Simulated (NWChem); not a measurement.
```json
[
 {"": "A", "SMILES": "[O](C)[PbH]", "formula": "CH4OPb, singlet", "geometry optimised at": "PBE0/def2-SVP"},
 {"": "B", "SMILES": "N[Si@H]1CCO1", "formula": "C2H7NOSi", "geometry optimised at": "B3LYP/6-31G* (spherical d)"},
 {"": "C", "SMILES": "[O]=[Mo](=[O])([OH])[Cl]", "formula": "MoHO3Cl", "geometry optimised at": "PBE0/def2-SVP"},
 {"": "D", "SMILES": "C#CC(=C)[SiH3]", "formula": "C4H6Si", "geometry optimised at": "B3LYP/6-31G* (spherical d)"}
]
```

**Question.** Rank by dipole moment, lowest first, as NWChem gives it at MPW1K/def2-SVP; def2 core potentials past Kr. Flexible species stand in one conformer each, which need not be the lowest.

**Answer.** D (0.57 D), B (1.79 D), A (2.07 D), C (3.00 D)
